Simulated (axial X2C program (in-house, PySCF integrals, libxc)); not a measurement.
# FrC: from the spin-free to the two-component result

Calculated with an in-house relativistic program for diatomic molecules. Spin-free means the one-electron spin-free X2C Hamiltonian; two-component (2c) means X2C with spin–orbit coupling and atomic mean-field two-electron Coulomb and Gaunt terms, so the difference of the two also holds small scalar two-electron terms. Basis: Fr dyall-cv3z [16s18p12d6f1g], C dyall-v3z [7s6p2d1f] (cores contracted in-house); Gaussian nuclei, density fitting, unrestricted open shells. Masses: Fr 223.020 u, C 12.000 u.

Spin-free state: M_S = 3/2, Λ = 0 (beyond evenly filled blocks: σα, π+α, π-α); fragments Fr + C.

```
  level  Re (Å)  ωe (cm⁻¹)  De (eV)   μ (D)
   PBE0   2.777      301.2    2.252   -8.65
     HF   2.895      289.7    1.454  -10.42
    MP2   2.805      303.0    2.037     n/a
   CCSD   2.821      299.1    1.921     n/a
CCSD(T)   2.814      299.9    1.947     n/a
  B3LYP   2.818      286.3    2.001   -8.64
```

Correlated methods: 13 electrons correlated (number of frozen shells: Fr 5 s, 4 p, 3 d, 1 f; C 1 s), 267 virtual spin orbitals or spinors in MP2, 90 natural virtuals in coupled cluster.

Dipoles are positive if C is the positive end.

Two-component determinant lowest at the distance of the search:

Ω = 3/2 (⟨Sz⟩ = 1.50, ⟨Lz⟩ = 0.00 at HF); fragments Fr + C.

| level | Re (Å) | ωe (cm⁻¹) | De (eV) | μ (D) |
| --- | --- | --- | --- | --- |
| PBE0 | 2.767 | 303.4 | 2.262 | -8.53 |
| HF | 2.886 | 291.6 | 1.458 | -10.27 |
| MP2 | 2.798 | 304.9 | 2.045 | n/a |
| CCSD | 2.813 | 300.9 | 1.928 | n/a |
| CCSD(T) | 2.806 | 301.7 | 1.956 | n/a |
| B3LYP | 2.807 | 288.5 | 2.011 | -8.52 |

Q: From the two tables, how do the constants change at the CCSD(T) level (2c against spin-free)?

A: At the CCSD(T) level Re decreases by 0.008 Å and ωe goes up by 1.8 cm⁻¹; De is not compared, since the atomic limits differ or miss part of their spin–orbit lowering.

The state is a single determinant with fixed occupations, the lowest that a limited PBE0 search found. De is counted from the lowest determinant-based energies of the atoms at the same level, without counterpoise correction. Density functionals use the spin component along the axis (collinear). Coupled cluster ran in a truncated set of natural virtual spinors; the MP2 energy of the rest was added. (T) has no such correction and the atoms are truncated less, which lowers De at CCSD(T) by a hundredth of an eV or more. The 2c atoms are single determinants rather than J levels; their spin–orbit lowering is only partly caught, and De is too large by that part. This holds for PBE0, MP2, CCSD, CCSD(T), B3LYP. The functionals have no current-density term, which raises determinants with orbital currents, atoms included. With several unpaired electrons one determinant need not be a pure state. This is the top spin component of a Σ state; components of lower Ω are not single determinants and can lie lower.

Time and hardware: 10 timed runs behind this (inputs of 2 atoms) needed 5.9 to 44 s of wall time each (median 12 s), on one thread of Arm Neoverse V1. The hosts were shared, so the times are rough.
